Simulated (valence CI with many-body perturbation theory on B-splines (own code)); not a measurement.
Results of a calculation; reference values are marked as such.
**Hyperfine factors and g values of Rn55+**

Method: configuration interaction combined with many-body perturbation theory (CI+MBPT): three valence electrons over a frozen Dirac-Fock core [Ar] 3d10, a basis of 11 s, 11 p, 10 d, 8 f, 5 g, 2 h functions for each j, with the one-electron correlation potential Σ1 (screened to all orders), the two-electron term Σ2, the three-electron term Σ3, Breit, model QED; selected single and double excitations, second order for the rest, scaled by the run's own slope (own B-spline code, finite nucleus).

No measured spectrum was set against this ion. As an estimate, large intervals hold to a few tenths of a per cent, small ones and those within an open d or f shell to about a per cent.

A/g_I is the dipole constant over the nuclear g factor μ/I (μ in nuclear magnetons, uniformly magnetised nucleus), B/Q the quadrupole constant per barn. Both hold the static response of the core; the bare values leave it out. Large factors of s and p1/2 electrons are usually good to 5 to 10 %; those of open d and f shells near neutrality can be off by tens of per cent, and small factors of p3/2, d and f electrons come from cancelling terms and can be off by a factor of two or in sign, in half-filled shells by more. B is blank for J = 1/2, where it vanishes, and for nearly pure S terms. Energies count from the lowest level.

Levels are named by their leading jj configuration (3d3/2^4 stands for four electrons in 3d with j = 3/2), which in mixed levels can hold well under half, so a name can repeat and another be missing. Letters in brackets count levels of one name in rising energy.

| Level | E (× 10³ cm⁻¹) | g | A/g_I (MHz) | A/g_I bare | B/Q (MHz/b) | B/Q bare |
| --- | --- | --- | --- | --- | --- | --- |
| (4s^2 4p1/2) J=1/2 | 0.00 | 0.655 | 1240000 | 1210000 |  |  |
| (4s 4p1/2^2) J=1/2 | 1044.2 | 2.107 | 3620000 | 3520000 |  |  |
| (4s^2 4p3/2) J=3/2 | 1769.9 | 1.327 | 110000 | 106000 | 228000 | 222000 |
| (4s 4p1/2 4p3/2) J=3/2 [a] | 2673.9 | 1.639 | 799000 | 777000 | 185000 | 180000 |
| (4s 4p1/2 4p3/2) J=5/2 | 2760.9 | 1.342 | 1030000 | 1000000 | 185000 | 180000 |
| (4s 4p1/2 4p3/2) J=3/2 [b] | 2878.9 | 0.997 | 47400 | 45800 | 126000 | 123000 |
| (4s 4p1/2 4p3/2) J=1/2 | 2898.1 | 1.271 | -1400000 | -1360000 |  |  |
| (4s^2 4d3/2) J=3/2 | 3425.9 | 0.806 | 42000 | 42500 | 38600 | 38300 |
| (4s^2 4d5/2) J=5/2 | 3777.8 | 1.202 | 39800 | 39800 | 38400 | 38000 |
| (4p1/2^2 4p3/2) J=3/2 | 3917.9 | 1.318 | 110000 | 107000 | 215000 | 209000 |
| (4s 4p1/2 4d3/2) J=3/2 [a] | 4249.0 | 0.506 | -321000 | -310000 | 43900 | 43300 |
| (4s 4p1/2 4d3/2) J=5/2 | 4328.8 | 1.027 | 986000 | 959000 | 19300 | 19600 |
| (4s 4p1/2 4d3/2) J=1/2 | 4458.6 | 0.410 | -1530000 | -1480000 |  |  |
| (4s 4p1/2 4d3/2) J=3/2 [b] | 4478.4 | 1.271 | 980000 | 953000 | 28600 | 28000 |
| (4s 4p3/2^2) J=5/2 | 4500.2 | 1.435 | 813000 | 790000 | 51600 | 50300 |
| (4s 4p3/2^2) J=1/2 | 4665.4 | 1.934 | 3660000 | 3550000 |  |  |
| (4s 4p3/2^2) J=3/2 | 4698.1 | 1.196 | -594000 | -578000 | -35700 | -34900 |
| (4s 4p1/2 4d5/2) J=5/2 [a] | 4699.8 | 1.361 | 349000 | 341000 | 41700 | 41100 |
| (4s 4p1/2 4d5/2) J=7/2 | 4761.4 | 1.240 | 703000 | 685000 | 12000 | 12300 |
| (4s 4p1/2 4d5/2) J=5/2 [b] | 4821.3 | 1.035 | -6250 | -4590 | 48300 | 47500 |
| (4s 4p1/2 4d5/2) J=3/2 | 4838.3 | 1.110 | -857000 | -830000 | 16700 | 16700 |
| (4p1/2^2 4d3/2) J=3/2 | 5458.5 | 0.779 | 55100 | 53900 | 41000 | 40700 |
| (4s^2 4f5/2) J=5/2 | 5480.0 | 0.853 | 1660 | 2950 | 17000 | 15600 |
| (4s^2 4f7/2) J=7/2 | 5595.8 | 1.140 | 16200 | 16800 | 15600 | 13500 |
| (4p1/2 4p3/2^2) J=3/2 | 5654.0 | 1.435 | -114000 | -110000 | 17600 | 17200 |
| (4p1/2 4p3/2^2) J=5/2 | 5665.7 | 1.178 | 344000 | 334000 | 16400 | 16000 |
| (4p1/2 4p3/2^2) J=1/2 | 5741.6 | 0.658 | 1230000 | 1200000 |  |  |
| (4p1/2^2 4d5/2) J=5/2 | 5891.1 | 1.191 | 5140 | 7430 | 34300 | 34000 |
| (4s 4p3/2 4d3/2) J=3/2 [a] | 6103.4 | 1.298 | 454000 | 441000 | -5350 | -5650 |
| (4s 4p3/2 4d3/2) J=1/2 [a] | 6104.6 | 2.264 | 1800000 | 1750000 |  |  |
| (4s 4p3/2 4d3/2) J=5/2 [a] | 6106.0 | 1.243 | 545000 | 530000 | 77300 | 75100 |
| (4s 4p3/2 4d3/2) J=7/2 | 6146.0 | 1.241 | 576000 | 560000 | 233000 | 227000 |
| (4s 4p3/2 4d3/2) J=3/2 [b] | 6259.7 | 0.979 | 132000 | 129000 | -124000 | -121000 |
| (4s 4p3/2 4d3/2) J=1/2 [b] | 6328.6 | 0.583 | 627000 | 611000 |  |  |
| (4s 4p3/2 4d3/2) J=5/2 [b] | 6331.5 | 0.950 | -200000 | -194000 | 152000 | 148000 |
| (4s 4p3/2 4d5/2) J=9/2 | 6365.4 | 1.327 | 455000 | 443000 | 276000 | 269000 |
| (4s 4p1/2 4f5/2) J=5/2 [a] | 6399.0 | 0.717 | -205000 | -198000 | 10800 | 9480 |
| (4s 4p1/2 4f5/2) J=7/2 | 6460.3 | 1.002 | 668000 | 650000 | -10700 | -11400 |
| (4s 4p3/2 4d5/2) J=5/2 [a] | 6479.6 | 1.352 | 709000 | 690000 | -127000 | -123000 |
| (4s 4p1/2 4f5/2) J=5/2 [b] | 6506.2 | 1.054 | 464000 | 451000 | 34800 | 33200 |

The run behind this took 98 s (wall time) on one thread of Arm Neoverse V1. The host was shared, so the time is rough.
